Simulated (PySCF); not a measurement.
PySCF input file for CHBrClF, SMILES F[C@H](Cl)Br, M06-2X/def2-TZVPD. Geometry optimised at B3LYP-D3(BJ)/def2-SVP.

```python
import numpy as np
from pyscf import gto, scf, dft, lo
from pyscf.data import radii
from pyscf.prop.polarizability import rks as pol

mol = gto.M(
    atom='''
    C    -0.59904358   -0.47281981    0.37748364
    F    -0.91728972   -1.54753622   -0.35337024
    Cl   -1.78248482    0.82275687    0.10526106
    Br    1.22145106    0.10007144   -0.06625456
    H    -0.59867642   -0.72462225    1.44490157
    ''',
    basis='def2-TZVPD',
    charge=0,
    spin=0,
    max_memory=1600,
    verbose=4,
)
mf = dft.RKS(mol, xc='m06-2x').density_fit(auxbasis='def2-universal-jkfit')
mf.grids.level = 4
mf.conv_tol = 1e-10
mf.max_cycle = 100
mf.kernel()
mf.analyze()

dm = mf.make_rdm1()
dma, dmb = (dm[0], dm[1]) if dm.ndim == 3 else (dm / 2, dm / 2)
S, Zs, sl = mol.intor('int1e_ovlp'), mol.atom_charges(), mol.aoslice_by_atom()[:, 2:]
def atom_sum(d, blocks=sl):
    return np.array([d[p0:p1].sum() for p0, p1 in blocks])
pop = {'Mulliken': (atom_sum(np.diag(dma @ S)), atom_sum(np.diag(dmb @ S)))}
for name, c in (('lowdin', lo.orth_ao(mol, 'lowdin', pre_orth_ao=None)), ('meta_lowdin', lo.orth_ao(mol, 'meta_lowdin'))):
    c = S @ c
    pop[name] = (atom_sum(np.diag(c.T @ dma @ c)), atom_sum(np.diag(c.T @ dmb @ c)))
orbo = mf.mo_coeff[:, mf.mo_occ > 0]
c = S @ lo.vec_lowdin(lo.iao.iao(mol, orbo), S)
ref = lo.iao.reference_mol(mol).aoslice_by_atom()[:, 2:]
pop['IAO'] = (atom_sum(np.diag(c.T @ dma @ c), ref), atom_sum(np.diag(c.T @ dmb @ c), ref))
for name, (a, b) in pop.items():
    print(name, 'charges', (Zs - a - b).round(4), 'spin', (a - b).round(4))
PS, RS = (dma + dmb) @ S, (dma - dmb) @ S
mayer = np.array([[(PS[a:b, c:d] * PS[c:d, a:b].T + RS[a:b, c:d] * RS[c:d, a:b].T).sum() for c, d in sl] for a, b in sl])
c = S @ lo.orth_ao(mol, 'lowdin', pre_orth_ao=None)
wa, wb = c.T @ dma @ c, c.T @ dmb @ c
wiberg = np.array([[2 * (wa[a:b, e:f]**2 + wb[a:b, e:f]**2).sum() for e, f in sl] for a, b in sl])
for i in range(mol.natm):
    for j in range(i):
        if max(mayer[i, j], wiberg[i, j]) > 0.1:
            print(f'bond order {mol.atom_symbol(j)}{j + 1}-{mol.atom_symbol(i)}{i + 1}: Mayer {mayer[i, j]:.3f}, Wiberg (Lowdin) {wiberg[i, j]:.3f}')
# multipoles about the centre of nuclear charge
Zn = np.array([gto.charge(mol.atom_pure_symbol(i)) for i in range(mol.natm)])
O = Zn @ mol.atom_coords() / Zn.sum()
R = mol.atom_coords() - O
with mol.with_common_orig(O):
    r, rr = mol.intor('int1e_r'), mol.intor('int1e_rr').reshape(3, 3, mol.nao, mol.nao)
dip = (Zs @ R - np.einsum('xij,ij->x', r, dma + dmb)) * 2.541746473
q2 = np.einsum('a,ax,ay->xy', Zs, R, R) - np.einsum('xyij,ij->xy', rr, dma + dmb)
quad = (1.5 * q2 - 0.5 * np.trace(q2) * np.eye(3)) * 1.3450342
print('dipole / D', dip.round(4), 'traceless quadrupole (Buckingham) / D A', quad.round(4))
# charges fitted to the electrostatic potential on shells of 1.4 to 2.0 van der Waals radii
rv = radii.VDW[Zn]
leb = dft.LebedevGrid.MakeAngularGrid(50)[:, :3]
pts = np.vstack([p for s in (1.4, 1.6, 1.8, 2.0) for i in range(mol.natm) for p in [mol.atom_coord(i) + s * rv[i] * leb]
                 for p in [p[(np.linalg.norm(p[:, None] - mol.atom_coords(), axis=2) >= s * rv - 1e-6).all(1)]]])
A = 1 / np.linalg.norm(pts[:, None] - mol.atom_coords(), axis=2)
V = A @ Zs - np.hstack([np.einsum('gij,ij->g', mol.intor('int1e_grids', grids=p), dma + dmb) for p in np.array_split(pts, 40)])
n = mol.natm
esp = np.linalg.solve(np.block([[A.T @ A, np.ones((n, 1))], [np.ones((1, n)), np.zeros((1, 1))]]), np.r_[A.T @ V, mol.charge])[:n]
print('ESP charges', esp.round(4))
p = pol.Polarizability(mf)
p.max_cycle_cphf = 60
try:
    alpha = p.polarizability()
except RuntimeError as err:
    print('polarisability failed:', err)
```

It prints:

```
[...]
MO #94  energy= 0.842873093002976  occ= 0
MO #95  energy= 0.871377580131295  occ= 0
MO #96  energy= 0.959846674091232  occ= 0
MO #97  energy= 0.987849809589922  occ= 0
MO #98  energy= 1.03375413306404   occ= 0
MO #99  energy= 1.06784888930668   occ= 0
MO #100 energy= 1.09547632438818   occ= 0
MO #101 energy= 1.13772541209004   occ= 0
MO #102 energy= 1.20402025246602   occ= 0
MO #103 energy= 1.20803358233569   occ= 0
MO #104 energy= 1.28263012904272   occ= 0
MO #105 energy= 1.30710237899728   occ= 0
MO #106 energy= 1.36536344861592   occ= 0
MO #107 energy= 1.4685833892627    occ= 0
MO #108 energy= 1.49429862467711   occ= 0
MO #109 energy= 1.52621197461536   occ= 0
MO #110 energy= 1.53299977289216   occ= 0
MO #111 energy= 1.54081557843353   occ= 0
MO #112 energy= 1.56776438568561   occ= 0
MO #113 energy= 1.57855846242845   occ= 0
MO #114 energy= 1.63744282560461   occ= 0
MO #115 energy= 1.65767888014535   occ= 0
MO #116 energy= 1.7090679976601    occ= 0
MO #117 energy= 1.73056125889517   occ= 0
MO #118 energy= 1.74573967292659   occ= 0
MO #119 energy= 1.77230959841986   occ= 0
MO #120 energy= 1.81039151066567   occ= 0
MO #121 energy= 1.83441146640693   occ= 0
MO #122 energy= 1.84961111458673   occ= 0
MO #123 energy= 1.88444869816794   occ= 0
MO #124 energy= 1.91812040558414   occ= 0
MO #125 energy= 1.95820754735237   occ= 0
MO #126 energy= 1.96834656624797   occ= 0
MO #127 energy= 1.97708921646276   occ= 0
MO #128 energy= 2.00124646666079   occ= 0
MO #129 energy= 2.02489086623636   occ= 0
MO #130 energy= 2.05794299956542   occ= 0
MO #131 energy= 2.07066415251427   occ= 0
MO #132 energy= 2.10978046903374   occ= 0
MO #133 energy= 2.11562424878568   occ= 0
MO #134 energy= 2.15125258466544   occ= 0
MO #135 energy= 2.20179447295868   occ= 0
MO #136 energy= 2.25438589435624   occ= 0
MO #137 energy= 2.34307890084382   occ= 0
MO #138 energy= 2.37773763173746   occ= 0
MO #139 energy= 2.40049420036954   occ= 0
MO #140 energy= 2.4283486359981    occ= 0
MO #141 energy= 2.45084934969556   occ= 0
MO #142 energy= 2.49167483492629   occ= 0
MO #143 energy= 2.52940826392313   occ= 0
MO #144 energy= 2.64882703951951   occ= 0
MO #145 energy= 2.67772626331467   occ= 0
MO #146 energy= 2.77519144666163   occ= 0
MO #147 energy= 2.83815424992744   occ= 0
MO #148 energy= 2.87340632986289   occ= 0
MO #149 energy= 3.02380208282067   occ= 0
MO #150 energy= 3.19918653173937   occ= 0
MO #151 energy= 3.2461286299108    occ= 0
MO #152 energy= 3.27411384780057   occ= 0
MO #153 energy= 3.3110187570582    occ= 0
MO #154 energy= 3.38123273823603   occ= 0
MO #155 energy= 3.40255560476929   occ= 0
MO #156 energy= 3.4386576321219    occ= 0
MO #157 energy= 3.55315303311236   occ= 0
MO #158 energy= 3.61852519028479   occ= 0
MO #159 energy= 3.65182115983948   occ= 0
MO #160 energy= 3.86561447228639   occ= 0
MO #161 energy= 3.88773282822087   occ= 0
MO #162 energy= 4.1268746311795    occ= 0
MO #163 energy= 4.14466919711461   occ= 0
MO #164 energy= 4.19007869486686   occ= 0
MO #165 energy= 4.19776892756467   occ= 0
MO #166 energy= 4.30938369756648   occ= 0
MO #167 energy= 4.31908663642208   occ= 0
MO #168 energy= 4.35814259019437   occ= 0
MO #169 energy= 4.67000712089293   occ= 0
MO #170 energy= 5.32599188886989   occ= 0
MO #171 energy= 6.87913086456141   occ= 0
MO #172 energy= 6.88183447496987   occ= 0
MO #173 energy= 6.98303758689444   occ= 0
MO #174 energy= 6.99791676151309   occ= 0
MO #175 energy= 7.28757733308502   occ= 0
MO #176 energy= 7.30110133673159   occ= 0
MO #177 energy= 7.36700864819567   occ= 0
MO #178 energy= 7.92195008566839   occ= 0
MO #179 energy= 8.51592405679241   occ= 0
MO #180 energy= 8.52269299117779   occ= 0
MO #181 energy= 8.78439170405426   occ= 0
MO #182 energy= 8.81276971651576   occ= 0
MO #183 energy= 9.22906145697792   occ= 0
MO #184 energy= 10.9677821221928   occ= 0
MO #185 energy= 10.9788379536431   occ= 0
MO #186 energy= 11.3717248109478   occ= 0
MO #187 energy= 22.3579622627334   occ= 0
MO #188 energy= 26.0402314753305   occ= 0
MO #189 energy= 57.5255294623577   occ= 0
 ** Mulliken pop on meta-lowdin orthogonal AOs  **
 ** Mulliken pop  **
pop of  0 C 1s            1.99996
pop of  0 C 2s            1.05011
pop of  0 C 3s            0.00511
pop of  0 C 4s            0.00153
pop of  0 C 5s            0.00014
pop of  0 C 6s            0.00029
pop of  0 C 2px           0.87721
pop of  0 C 2py           0.78577
pop of  0 C 2pz           1.02859
pop of  0 C 3px           0.00294
pop of  0 C 3py           0.00551
pop of  0 C 3pz           0.00529
pop of  0 C 4px           0.00137
pop of  0 C 4py           0.00097
pop of  0 C 4pz           0.00096
pop of  0 C 3dxy          0.00594
pop of  0 C 3dyz          0.00391
pop of  0 C 3dz^2         0.00486
pop of  0 C 3dxz          0.00371
pop of  0 C 3dx2-y2       0.00501
pop of  0 C 4dxy          0.00029
pop of  0 C 4dyz          0.00028
pop of  0 C 4dz^2         0.00024
pop of  0 C 4dxz          0.00016
pop of  0 C 4dx2-y2       0.00028
pop of  0 C 5dxy          0.00027
pop of  0 C 5dyz          0.00018
pop of  0 C 5dz^2         0.00007
pop of  0 C 5dxz          0.00035
pop of  0 C 5dx2-y2       0.00046
pop of  0 C 4f-3          0.00051
pop of  0 C 4f-2          0.00018
pop of  0 C 4f-1          0.00062
pop of  0 C 4f+0          0.00086
pop of  0 C 4f+1          0.00015
pop of  0 C 4f+2          0.00009
pop of  0 C 4f+3          0.00056
pop of  1 F 1s            1.99999
pop of  1 F 2s            1.83349
pop of  1 F 3s            0.00422
pop of  1 F 4s            0.00043
pop of  1 F 5s            0.00029
pop of  1 F 6s            0.00034
pop of  1 F 2px           1.90523
pop of  1 F 2py           1.66112
pop of  1 F 2pz           1.82209
pop of  1 F 3px           0.00364
pop of  1 F 3py           0.00204
pop of  1 F 3pz           0.00361
pop of  1 F 4px           0.00064
pop of  1 F 4py           0.00035
pop of  1 F 4pz           0.00049
pop of  1 F 5px           0.00032
pop of  1 F 5py           0.00051
pop of  1 F 5pz           0.00038
pop of  1 F 3dxy          0.00155
pop of  1 F 3dyz          0.00331
pop of  1 F 3dz^2         0.00105
pop of  1 F 3dxz          0.00081
pop of  1 F 3dx2-y2       0.00202
pop of  1 F 4dxy          0.00032
pop of  1 F 4dyz          0.00076
pop of  1 F 4dz^2         0.00018
pop of  1 F 4dxz          0.00020
pop of  1 F 4dx2-y2       0.00046
pop of  1 F 5dxy          0.00012
pop of  1 F 5dyz          0.00027
pop of  1 F 5dz^2         0.00004
pop of  1 F 5dxz          0.00011
pop of  1 F 5dx2-y2       0.00017
pop of  1 F 4f-3          0.00005
pop of  1 F 4f-2          0.00008
pop of  1 F 4f-1          0.00008
pop of  1 F 4f+0          0.00005
pop of  1 F 4f+1          0.00001
pop of  1 F 4f+2          0.00012
pop of  1 F 4f+3          0.00006
pop of  2 Cl 1s           1.99999
pop of  2 Cl 2s           1.99974
pop of  2 Cl 3s           1.87956
pop of  2 Cl 4s           0.00278
pop of  2 Cl 5s           0.00042
pop of  2 Cl 6s           0.00023
pop of  2 Cl 2px          1.99997
pop of  2 Cl 2py          1.99997
pop of  2 Cl 2pz          1.99998
pop of  2 Cl 3px          1.61309
pop of  2 Cl 3py          1.57955
pop of  2 Cl 3pz          1.94913
pop of  2 Cl 4px          0.00314
pop of  2 Cl 4py          0.00352
pop of  2 Cl 4pz          0.00252
pop of  2 Cl 5px          0.00026
pop of  2 Cl 5py          0.00022
pop of  2 Cl 5pz          0.00012
pop of  2 Cl 6px          0.00019
pop of  2 Cl 6py          0.00019
pop of  2 Cl 6pz          0.00019
pop of  2 Cl 7px          0.00008
pop of  2 Cl 7py          0.00008
pop of  2 Cl 7pz          0.00006
pop of  2 Cl 3dxy         0.00768
pop of  2 Cl 3dyz         0.00148
pop of  2 Cl 3dz^2        0.00268
pop of  2 Cl 3dxz         0.00129
pop of  2 Cl 3dx2-y2      0.00253
pop of  2 Cl 4dxy         0.00007
pop of  2 Cl 4dyz         0.00042
pop of  2 Cl 4dz^2        0.00010
pop of  2 Cl 4dxz         0.00041
pop of  2 Cl 4dx2-y2      0.00067
pop of  2 Cl 5dxy         0.00028
pop of  2 Cl 5dyz         0.00016
pop of  2 Cl 5dz^2        0.00011
pop of  2 Cl 5dxz         0.00013
pop of  2 Cl 5dx2-y2      0.00020
pop of  2 Cl 4f-3         0.00034
pop of  2 Cl 4f-2         0.00020
pop of  2 Cl 4f-1         0.00015
pop of  2 Cl 4f+0         0.00011
pop of  2 Cl 4f+1         0.00014
pop of  2 Cl 4f+2         0.00005
pop of  2 Cl 4f+3         0.00038
pop of  3 Br 1s           1.99997
pop of  3 Br 2s           1.99917
pop of  3 Br 3s           1.99781
pop of  3 Br 4s           1.92505
pop of  3 Br 5s           0.00319
pop of  3 Br 6s           0.00199
pop of  3 Br 7s           0.00087
pop of  3 Br 2px          1.99998
pop of  3 Br 2py          1.99998
pop of  3 Br 2pz          1.99998
pop of  3 Br 3px          1.99974
pop of  3 Br 3py          1.99985
pop of  3 Br 3pz          1.99985
pop of  3 Br 4px          1.26302
pop of  3 Br 4py          1.90341
pop of  3 Br 4pz          1.93305
pop of  3 Br 5px          0.00372
pop of  3 Br 5py          0.00183
pop of  3 Br 5pz          0.00211
pop of  3 Br 6px          0.00025
pop of  3 Br 6py          0.00031
pop of  3 Br 6pz          0.00031
pop of  3 Br 7px          0.00021
pop of  3 Br 7py          0.00020
pop of  3 Br 7pz          0.00012
pop of  3 Br 3dxy         1.99997
pop of  3 Br 3dyz         1.99997
pop of  3 Br 3dz^2        1.99997
pop of  3 Br 3dxz         1.99997
pop of  3 Br 3dx2-y2      1.99997
pop of  3 Br 4dxy         0.00234
pop of  3 Br 4dyz         0.00045
pop of  3 Br 4dz^2        0.00147
pop of  3 Br 4dxz         0.00170
pop of  3 Br 4dx2-y2      0.00359
pop of  3 Br 5dxy         0.00050
pop of  3 Br 5dyz         0.00013
pop of  3 Br 5dz^2        0.00015
pop of  3 Br 5dxz         0.00056
pop of  3 Br 5dx2-y2      0.00028
pop of  3 Br 6dxy         0.00022
pop of  3 Br 6dyz         0.00007
pop of  3 Br 6dz^2        0.00009
pop of  3 Br 6dxz         0.00026
pop of  3 Br 6dx2-y2      0.00023
pop of  3 Br 7dxy         0.00010
pop of  3 Br 7dyz         0.00003
pop of  3 Br 7dz^2        0.00005
pop of  3 Br 7dxz         0.00009
pop of  3 Br 7dx2-y2      0.00011
pop of  3 Br 4f-3         0.00040
pop of  3 Br 4f-2         0.00015
pop of  3 Br 4f-1         0.00004
pop of  3 Br 4f+0         0.00014
pop of  3 Br 4f+1         0.00028
pop of  3 Br 4f+2         0.00021
pop of  3 Br 4f+3         0.00039
pop of  4 H 1s            0.83376
pop of  4 H 2s            0.00612
pop of  4 H 3s            0.00365
pop of  4 H 2px           0.00093
pop of  4 H 2py           0.00114
pop of  4 H 2pz           0.00158
pop of  4 H 3px           0.00105
pop of  4 H 3py           0.00097
pop of  4 H 3pz           0.00062
 [note: PySCF takes these on meta-Lowdin orbitals]
 ** Mulliken atomic charges  **
charge of    0C =      0.20527
charge of    1F =     -0.25098
charge of    2Cl =     -0.05459
charge of    3Br =     -0.04987
charge of    4H =      0.15017
Dipole moment(X, Y, Z, Debye): -0.00628, -0.11128,  1.23070
Mulliken charges [ 0.218  -0.1896 -0.1561 -0.1404  0.2681] spin [0. 0. 0. 0. 0.]
lowdin charges [-1.1626 -0.0974  0.5658  0.6368  0.0574] spin [0. 0. 0. 0. 0.]
meta_lowdin charges [ 0.2053 -0.251  -0.0546 -0.0499  0.1502] spin [0. 0. 0. 0. 0.]
IAO charges [ 0.1388 -0.2705 -0.0394 -0.0161  0.1872] spin [0. 0. 0. 0. 0.]
bond order C1-F2: Mayer 0.891, Wiberg (Lowdin) 2.146
bond order C1-Cl3: Mayer 1.003, Wiberg (Lowdin) 2.048
bond order F2-Cl3: Mayer 0.005, Wiberg (Lowdin) 0.342
bond order C1-Br4: Mayer 1.039, Wiberg (Lowdin) 1.933
bond order F2-Br4: Mayer -0.009, Wiberg (Lowdin) 0.337
bond order Cl3-Br4: Mayer 0.016, Wiberg (Lowdin) 0.386
bond order C1-H5: Mayer 0.901, Wiberg (Lowdin) 0.843
bond order F2-H5: Mayer 0.019, Wiberg (Lowdin) 0.171
bond order Cl3-H5: Mayer 0.003, Wiberg (Lowdin) 0.173
bond order Br4-H5: Mayer -0.049, Wiberg (Lowdin) 0.172
dipole / D [-0.0063 -0.1113  1.2307] traceless quadrupole (Buckingham) / D A [[ 0.0151 -0.1261 -1.7231]
 [-0.1261 -1.6163 -2.54  ]
 [-1.7231 -2.54    1.6012]]
ESP charges [-0.4103  0.0267  0.0402  0.0283  0.3152]
Isotropic polarizability 51.759991797
Polarizability anisotropy 20.599112479
```

Self-consistency was reached. The polarizabilities are in bohr³. The anisotropy PySCF prints is formed from the diagonal elements alone; in these axes the tensor also has off-diagonal elements (xy −2.80, xz −1.67, yz −0.28), so the full, rotation-invariant anisotropy is somewhat larger. The plain Löwdin charges and Wiberg (Löwdin) indices depend strongly on the basis and are not chemically meaningful in this large, diffuse one: the carbon–halogen bonds are single bonds, as the Mayer values show.

Cost: about 3 core-minutes (a rough figure).
